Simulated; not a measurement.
Reactions of BF₂HS (`FB(F)S`).

Program: an electronic-structure code. Geometries: PBE0-D4/def2-TZVP. ΔE: electronic, gas phase. CCSD(T)/CBS is the MP2 limit (def2-TZVPP, def2-QZVPP) plus CCSD(T) − MP2 in def2-TZVPP, frozen cores. This one scheme is used for every species. For Se outer-core shells are correlated without core-valence functions, which leaves a few kJ/mol of doubt a bond. Scalar relativity is left out up to krypton. Each species was taken in one conformer, which may not be the lowest.

Task: Order these by ΔE at CCSD(T)/CBS, lowest first. (Best estimate.)
A. `FB(F)S` + `C[SeH]` → `C[Se]B(F)F` + H₂S
B. `FB(F)S` + `CNCSS` → `CNB(F)S` + `FCSS`
C. `FB(F)S` + `N=C=O` → `O=C=NB(F)F` + H₂S
D. `FB(F)S` + `COB[SiH2][SiH3]` → `FB(S)[SiH2][SiH3]` + `COBF`

Result: C (-35.3 kJ/mol), D (-10.9 kJ/mol), A (+0.3 kJ/mol), B (+63.0 kJ/mol).

Largest T1 diagnostic: 0.018, for `N=C=O`.

Wall times of runs on species here: CCSD(T)/def2-TZVPP single point (12 runs), 0.3 s to 16 min each. They ran on 2 to 4 threads of various AMD EPYC, Arm Neoverse and Intel Xeon processors (where recorded), plus one NVIDIA H100 GPU for one of the runs. Some shared hosts and GPUs; development build.
